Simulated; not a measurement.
Md10+, 91 electrons, occupied as [Rn] 5f5 (the NIST ground configuration). Method: non-relativistic Kohn-Sham, LB94 model potential, spin-polarised, spherical densities, point nucleus; open shells are filled with parallel spins first (spin-orbit coupling, left out, can overturn this in heavy ions); relativity is left out, which matters for an element this heavy; computed with a radial shooting solver on a logarithmic mesh with Libxc functionals.

Radial electron density D(r) = 4 pi r^2 rho(r):

```
   r/bohr * D(r) (the largest magnitude, 188, reaches the edge; | marks zero)
 0.001188 |  *
 0.001598 |    *
 0.002131 |       *
 0.002842 |           *
 0.003821 |                  *
 0.005097 |                         *
 0.006798 |                                *
  0.00914 |                                    *
  0.01219 |                                     *
  0.01639 |                                    *
  0.02186 |                                    *
  0.02916 |                                           *
   0.0392 |                                                     *
  0.05228 |                                                      *
  0.06973 |                                                *
  0.09375 |                                                   *
    0.125 |                                                      *
   0.1681 |                                        *
   0.2242 |                                       *
   0.2991 |                                       *
   0.4021 |                    *
   0.5363 |              *
    0.721 |            *
   0.9616 |     *
    1.283 |   *
    1.724 |*
      2.3 *
    3.068 *
```

D(r) has 5 maxima, at r = 0.0113, 0.0460, 0.115, 0.263, 0.586 bohr, and minima at 0.0188, 0.0749, 0.196, 0.511 bohr, inside which lie 1.88, 11.41, 31.28, 62.59 electrons.

Time and hardware: the calculation behind this took 0.29 s of wall time on one thread (processor not recorded).
